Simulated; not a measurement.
Molecule: C$_{2}$H$_{2}$BCl$_{2}$ (charge 0, doublet). It need not be the lowest isomer of its formula. 
Coordinates optimised at B3LYP-D3(BJ)/def2-TZVP:
SMILES: [C](B(Cl)Cl)=C
```xyz
7

C     -2.6300    -0.5746     0.4765
C     -1.3875    -0.3032     0.2514
B      0.0376     0.0082    -0.0068
Cl     0.4979     1.5792    -0.6602
Cl     1.2837    -1.1899     0.3374
H     -3.1018    -0.3631     1.4353
H     -3.2674    -1.0285    -0.2812
```
Charge 0, spin multiplicity 2.

Total electronic energies in hartree. Valence correlation only, unless marked. Open shells are spin-unrestricted. No spin-orbit coupling. Non-relativistic. CBS(X,Y): correlation extrapolated as X^-3; Hartree-Fock from the larger set.

The UHF reference is spin-contaminated (<S^2> 0.14 over the pure value in the largest basis). 

```tsv
level	program	energy (Eh)
B2PLYP-D3(BJ)/def2-TZVPD	unnamed code + dftd3	-1022.38301
MP2/6-31G*	unnamed code	-1021.12463
MP2/cc-pV(D+d)Z	unnamed code	-1021.20649
MP2/cc-pV(T+d)Z	unnamed code	-1021.42945
RI-MP2/cc-pV(Q+d)Z	unnamed code	-1021.50521
SCS-MP2/cc-pVTZ	unnamed code	-1021.41303
CCSD/CBS(cc-pV(T+d)Z,cc-pV(Q+d)Z)	unnamed code	-1021.5977
CCSD(T)/6-31G*	unnamed code	-1021.20208
CCSD(T)/CBS(cc-pV(T+d)Z,cc-pV(Q+d)Z)	unnamed code	-1021.6449
```

Totals of different functionals don't rank their quality; only differences between species are comparable.
